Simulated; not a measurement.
Cost and result for the atomization energy of C3H12InN3 (`C[NH][In]([NH]C)[NH]C`) (19 atoms, 18 bonds).

```xyz
19

C     2.0350    0.8058   -2.1510
N     0.6742    0.4151   -1.8562
In   -0.0009    0.0003    0.0003
N    -1.9129   -0.5964    0.2501
C    -2.7500   -1.0902   -0.8208
N     1.0675    0.6065    1.6018
C     0.6995    0.3247    2.9716
H     2.7347   -0.0334   -2.2801
H     2.0830    1.4127   -3.0637
H     2.4285    1.4308   -1.3444
H     0.2515   -0.0928   -2.6177
H    -2.1471   -1.0129    1.1379
H    -2.5306   -0.5512   -1.7468
H    -2.6334   -2.1628   -1.0359
H    -3.8115   -0.9152   -0.6055
H     2.0665    0.6735    1.4830
H    -0.3885    0.3489    3.0799
H     1.0397   -0.6525    3.3453
H     1.0949    1.0889    3.6524
```

Charge 0, multiplicity 1. Correlated methods include outer-core shells of In, which these sets cover unevenly. In takes the def2 core potential. The structure was optimised at the PBE0-D4/def2-TZVP level. It is one conformer, not always the lowest. Program: an electronic-structure code. All runs use 2 threads of an AMD EPYC 7R13 on a shared host and a share of an NVIDIA H100 80 GB. Times are those of one run each, without the atoms' runs, and a repeat can differ threefold. Electronic energies, without spin–orbit coupling; frozen cores. CCSD(T)/CBS adds CCSD(T) − MP2 in def2-TZVPP to the MP2 limit, and its time is that of the two runs behind it. T1 = 0.014. With those shells the extrapolation isn't a true limit. HSE06 is the plane-wave form, built on full-range PBE exchange.

CCSD(T)/CBS is a level of theory with its own doubt, some kJ/mol a heavy atom from the limit and from the frozen cores, so smaller differences don't rank the functionals.

```csv
level,functions,wall time,atomization (kJ/mol),difference from CCSD(T)/CBS,per bond
BLYP-D4/def2-TZVPP,404,2.3 s,6637.4,-7.7,-0.4
revPBE-D4/def2-TZVPP,404,2.4 s,6593.3,-51.8,-2.9
HSE06-D4/def2-TZVPP,404,2.6 s,6639.3,-5.8,-0.3
r2SCAN-D4/def2-TZVPP (with forces),404,3.2 s,6596.3,-48.8,-2.7
PBE-D4/def2-TZVPP (with forces),404,3.3 s,6767.1,122.0,6.8
CCSD(T)/def2-SVP,170,4.1 s,6220.0,-425.1,-23.6
BHLYP-D4/def2-TZVPP,404,4.5 s,6431.4,-213.7,-11.9
PBE-QIDH/def2-TZVPP,404,5.5 s,6560.9,-84.2,-4.7
ωB97X-V/def2-TZVPP,404,6.5 s,6659.7,14.6,0.8
ωB97M-V/def2-TZVPP (with forces),404,8.5 s,6648.3,3.2,0.2
MP2/def2-QZVPP,784,9.5 s,6624.2,-20.9,-1.2
CCSD(T)/def2-TZVPP,404,34 s,6445.1,-200.0,-11.1
CCSD(T)/CBS(def2),–,44 s,6645.1,0.0,0.0
```

From PBE to PBE0 (25 % exact exchange), in def2-TZVPP and without D4, the atomization energy moves by −127.4 kJ/mol: exact exchange takes away binding that semilocal exchange gives to molecules. The D4 term adds +60.0 kJ/mol with B3LYP and +32.3 kJ/mol with PBE0; it sums over pairs of atoms, weighted by their polarisabilities, and B3LYP, whose exchange is more repulsive, gets the larger term. At CCSD(T), def2-SVP lies −425.1 kJ/mol from the extrapolated value and def2-TZVPP −200.0 kJ/mol: correlation converges slowly with the basis, and small sets miss more of it in the bonded molecule than in its fragments.

B3LYP here is the variant with VWN-RPA as its local correlation; programs differ in this.

Spin–orbit coupling would lower the free In atoms strongly, and the atomization energy with them, by more than many differences here.
